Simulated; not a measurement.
Results of a calculation; reference values are marked as such.
Q: Species: the radium ion Ra5+. Configuration: [Hg] 6p3. Code: a radial shooting solver on a logarithmic mesh with Libxc functionals. Model: scalar-relativistic Kohn-Sham, PBE, spin-polarised, spherical densities, point nucleus; open shells are filled with parallel spins first (spin-orbit coupling, left out, can overturn this in heavy ions). Some entries of the table are withheld. Estimate them.

| orbital | occ. | eigenvalue (hartree) | r(max) (bohr) |
|---|---|---|---|
| 1s up | 1 | -3832.819 | 0.008771 |
| 1s down | 1 | -3832.815 | 0.008771 |
| 2s up | 1 | -705.9273 | 0.05161 |
| 2s down | 1 | -705.9254 | 0.05161 |
| 2p up | 3 | -594.7917 | 0.04364 |
| 2p down | 3 | -594.7885 | 0.04364 |
| 3s up | 1 | -176.5338 | 0.1458 |
| 3s down | 1 | -176.5313 | 0.1458 |
| 3p up | 3 | -145.3283 | 0.1476 |
| 3p down | 3 | -145.3254 | 0.1476 |
| 3d up | 5 | -116.4727 | 0.1204 |
| 3d down | 5 | -116.4700 | 0.1204 |
| 4s up | 1 | -44.73923 | 0.3258 |
| 4s down | 1 | -44.73495 | 0.3258 |
| 4p up | 3 | -34.53336 | 0.3463 |
| 4p down | 3 | -34.52883 | 0.3463 |
| 4d up | 5 | -23.65866 | 0.3502 |
| 4d down | 5 | -23.65362 | 0.3502 |
| 4f up | 7 | -11.90566 | 0.3080 |
| 4f down | 7 | -11.90022 | 0.3080 |
| 5s up | 1 | -10.78755 | 0.6882 |
| 5s down | 1 | -10.77563 | 0.6883 |
| 5p up | 3 | (1) | 0.7646 |
| 5p down | 3 | (2) | 0.7649 |
| 5d up | 5 | -4.40410 | 0.8795 |
| 5d down | 5 | -4.38162 | 0.8788 |
| 6s up | 1 | -3.06316 | 1.493 |
| 6s down | 1 | -2.96639 | 1.478 |
| 6p up | 3 | (3) | 1.747 |
| 6p down | 0 | (4) | 1.738 |

A: 
(1) 5p up eigenvalue (hartree): -7.73777
(2) 5p down eigenvalue (hartree): -7.72557
(3) 6p up eigenvalue (hartree): -2.29736
(4) 6p down eigenvalue (hartree): -2.18900

Run time: the calculation behind this took 0.25 s on one thread (processor not recorded).
